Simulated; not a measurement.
Program: an electronic-structure code. Geometries: PBE0-D4/def2-TZVP. ΔE: electronic, gas phase. CCSD(T)/CBS adds triple-zeta CCSD(T) − MP2 to the extrapolated MP2 energy (def2 sets, frozen cores). This one scheme is used for every species. DFT in def2-TZVPP.

`B/C=C(\F)Cl` + `[SiH3]N[SiH3]` → `BN([SiH3])[SiH3]` + `C=C(F)Cl`  (ligand exchange at a B–C bond)

`B/C=C(\F)Cl`:

Cartesian coordinates in Å:
```
B -1.220 0.149 0.616
C 0.204 0.453 0.163
C 0.904 -0.385 -0.609
F 0.444 -1.533 -1.048
Cl 2.498 -0.118 -1.156
H -1.761 -0.862 0.288
H -1.797 0.936 1.306
H 0.727 1.361 0.441
```

`[SiH3]N[SiH3]`:

Z-matrix (Å, degrees):
```
Si
N 1 1.726
H 1 1.490 2 112.6
H 1 1.484 2 107.4 3 119.9
H 1 1.489 2 110.9 3 -120.0
Si 2 1.726 1 128.9 3 -109.8
H 2 1.011 1 115.5 3 66.2
H 6 1.490 2 112.6 1 109.8
H 6 1.484 2 107.4 1 -10.1
H 6 1.488 2 110.9 1 -130.1
```

`BN([SiH3])[SiH3]`:

Cartesian coordinates in Å:
```
B 0.245 -1.649 0.011
N 0.042 -0.255 0.030
Si 0.131 0.686 1.505
Si -0.310 0.527 -1.503
H 0.489 -2.243 1.022
H 0.170 -2.234 -1.037
H -1.163 1.379 1.739
H 0.435 -0.227 2.630
H 1.191 1.720 1.380
H -1.559 -0.018 -2.089
H 0.811 0.334 -2.454
H -0.484 1.979 -1.233
```

`C=C(F)Cl`:

Z-matrix (Å, degrees):
```
C
C 1 1.318
H 1 1.081 2 119.5
H 1 1.079 2 120.5 3 -180.0
F 2 1.324 1 122.7 3 -0.0
Cl 2 1.709 1 125.5 3 -180.0
```

```csv
level,ΔE (kJ/mol),difference from CCSD(T)/CBS
PBE-D4,-80.4,9.0
r2SCAN-D4,-79.4,10.0
PBE-QIDH,-84.1,5.3
PBE,-77.6,11.8
revPBE,-74.6,14.8
BHLYP,-82.3,7.1
LC-ωPBE,-85.7,3.7
RPA@PBE/def2-TZVPP,-88.8,0.6
CCSD/def2-SVP,-97.7,-8.3
SCS-MP2/def2-QZVPP,-87.9,1.5
CCSD(T)/CBS,-89.4,0
```

Largest T1 diagnostic among the species: 0.013.

In def2-TZVPP, CCSD(T) changes the Hartree–Fock value by −8.2 kJ/mol (the triples alone add −0.3 kJ/mol) and MP2 changes it by −5.8 kJ/mol. The D4 term adds −4.5 kJ/mol with B3LYP and −2.4 kJ/mol with PBE0; it sums over pairs of atoms, weighted by their polarisabilities, and B3LYP, whose exchange is more repulsive, gets the larger term. At CCSD(T), def2-SVP lies −8.8 kJ/mol from the extrapolated value and def2-TZVPP −0.6 kJ/mol.

B3LYP here is the variant with VWN-RPA as its local correlation; programs differ in this.

CCSD(T)/CBS has its own doubt, a few kJ/mol and more with outer-core shells, so smaller differences from it don't rank the levels.

Wall times of runs on species here (6 to 12 atoms): PBE-D4/def2-TZVPP single point (4 runs), 2.5 to 3.8 s each on 2 to 4 threads; CCSD(T)/def2-SVP single point (4 runs), 2.8 to 4.7 s each on 2 to 4 threads; r2SCAN-D4/def2-TZVPP single point (4 runs), 4.4 to 8 s each on 2 to 4 threads; CCSD(T)/def2-QZVPP single point, 17 s on one NVIDIA H100 GPU, with 2 threads; PBE0-D4/def2-TZVP relaxation (4 runs), 24 to 64 s each on 2 to 4 threads; PBE0-D4/def2-TZVP vibrational analysis (4 runs), 73 s to 3.5 min each on 2 to 4 threads. They ran on Arm Neoverse N1 or Arm Neoverse V2 (where recorded). Some hosts and some GPUs were shared, so the times are rough. The program was a development build.
